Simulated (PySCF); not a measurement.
PySCF input:

```python
from pyscf import gto, scf, dft

mol = gto.M(
    atom='''
    Ba    0.00000000    0.00000000    0.00000000
    Cl    0.00000000    0.00000000    2.82146762
    Cl   -0.00000000   -0.00000000   -2.82146762
    ''',
    basis='def2-tzvpd',
    ecp='def2-tzvp',
    charge=0,
    spin=2,
    symmetry='D2h',
    verbose=4,
)

mf = scf.UHF(mol).density_fit(auxbasis='def2-universal-jkfit')
mf.conv_tol = 1e-9
mf.max_cycle = 100
mf.max_memory = 1500
mf.kernel()
if not mf.converged:
    mf = mf.newton()
    mf.kernel(mf.make_rdm1())
mf.analyze()
```

Problem. Predict the final energy.

Solution. -944.14582 Eh (HF/def2-TZVPD).
